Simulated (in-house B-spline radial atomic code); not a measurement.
Successive ionisation energies of thorium; each step leads to the configuration of the next row (after the last: [Ar] 3d3/2(4) 3d5/2(1)). Dirac energy differences include first-order Breit, QED and recoil terms. NIST's values go from ground level to ground level; the uncertainty of those that are theory runs from under 0.1 % in few-electron ions to several per cent in heavy many-electron ones. Computed with an all-electron radial atomic-structure program (B-spline basis): Dirac-Hartree-Fock, jj configuration that fills j = l - 1/2 first, finite nuclei.

A number in brackets counts the electrons of a j subshell.

| ion | configuration | ionisation energy (eV) | tabulated value (eV) | tabulated kind | computed minus tabulated (eV) | highest orbital | largest mean radius (bohr) |
| --- | --- | --- | --- | --- | --- | --- | --- |
| Th60+ | [Ar] 3d10 4s2 | 4230.3 | 4230 | tabulated theory | 0 | 4s1/2 | 0.29519 |
| Th61+ | [Ar] 3d10 4s1 | ? | ? | semi-empirical | ? | ? | ? |
| Th62+ | [Ar] 3d10 | ? | ? | tabulated theory | ? | ? | ? |
| Th63+ | [Ar] 3d3/2(4) 3d5/2(5) | 7137.5 | 7130 | tabulated theory | 7 | 3d5/2 | 0.15528 |
| Th64+ | [Ar] 3d3/2(4) 3d5/2(4) | 7304.2 | 7299 | tabulated theory | 5 | 3d5/2 | 0.15458 |
| Th65+ | [Ar] 3d3/2(4) 3d5/2(3) | 7472.6 | 7480 | tabulated theory | -7 | 3d5/2 | 0.15388 |
| Th66+ | [Ar] 3d3/2(4) 3d5/2(2) | 7642.4 | 7650 | tabulated theory | -8 | 3d5/2 | 0.15319 |

Problem. Fill in the row of Th61+.

Solution. ionisation energy (eV): 4312.5; tabulated value (eV): 4313; computed minus tabulated (eV): -1; highest orbital: 4s1/2; largest mean radius (bohr): 0.29396.

Problem. Fill in the row of Th62+.

Solution. ionisation energy (eV): 6972.3; tabulated value (eV): 6972; computed minus tabulated (eV): 0; highest orbital: 3d5/2; largest mean radius (bohr): 0.15598.

Problem. Where is the largest jump?

Solution. From Th61+ to Th62+, by a factor of 1.62 (4312.5 to 6972.3 eV); the highest orbital goes from 4s1/2 to 3d5/2.

Cost: 8 timed runs behind this took 0.25 to 0.84 s of wall time each (median 0.38 s), on one thread (processor not recorded).
